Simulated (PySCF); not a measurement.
**Cost of excited-state runs on SMILES C[Se]c1cccc2c1C(=S)c1ccccc1-2, C₁₄H₁₀SSe**

Bonds (- single, = double, # triple, : aromatic): C1-Se2, Se2-C3, C3:C4, C4:C5, C5:C6, C6:C7, C7:C8, C8-C9, C9=S10, C9-C11, C11:C12, C12:C13, C13:C14, C14:C15, C15:C16, C8:C3, C16:C11, C16-C7. C1 carries H17, H18, H19; C4 carries H20; C5 carries H21; C6 carries H22; C12 carries H23; C13 carries H24; C14 carries H25; C15 carries H26.

PySCF with density fitting, on 2 threads of an Arm Neoverse V1, shared host. Command: `OMP_NUM_THREADS=2 python excited_run.py task.json out`

**Question.** How long does this run take, and how much memory?
- excited states, wB97X-D/def2-SVPD; two-photon moments; 6 states; quadratic response for 5 states; 0 triplets

**Answer.** 
```tsv
run	level	basis functions	wall time	peak memory (GiB)
excited states	wB97X-D/def2-SVPD	428	9.8 min	2.9
```
Times from a shared host are rough.
